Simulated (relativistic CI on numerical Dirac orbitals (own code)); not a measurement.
Method of calculation: Dirac-Coulomb-Breit CI, orbitals from a KLI potential per configuration, model QED (radiative potential, 1s self-energy scaled to tabulated hydrogen-like ionisation energies), unscaled Slater integrals (own radial code, finite nucleus).

The strongest absorption lines from the ground level of an ion, among the configurations computed and to levels below about 5910 eV (vacuum wavelength in nm, gf): 0.22891 (1.4), 0.22899 (0.91), 0.22905 (0.49), 0.39208 (1.3), 0.40043 (1.2), 1.2202 (0.85), 1.2245 (0.55), 1.2257 (1.3).

**Question.** Which ion is it?
A. Cm LXXVII
B. Ts XCVIII
C. Ds XCI
D. Lr LXXXIV

**Answer.** C. Ds XCI has 20 electrons and the ground level 3s2 3p6 3d2 3F_2; the strongest line goes to 3s2 3p5 3d2 4s 3G°_3. The pattern of lines fixes the number of electrons, and along that sequence the line energies rise steadily with the charge (about as its square where n changes within one kind of shell, about linearly where n is kept but much faster in heavy ions where fine structure, which grows about as Z⁴, sets the gap, and irregularly where shells cross), which fixes Z. Configurations outside the model, such as inner-shell arrays, can give stronger lines. At this charge energies of transitions that change n are usually good to better than 1 %, and those within a shell (Δn = 0) to a few per cent.

LS names give the leading component of a level, which can be under half, so a name can repeat, a term be missing and a line seem to break the LS rules.

The run behind this took 1.2 s on one thread of Intel Xeon Platinum 8259CL (Skylake/Cascade Lake). The host was shared with other jobs, which can slow a run.
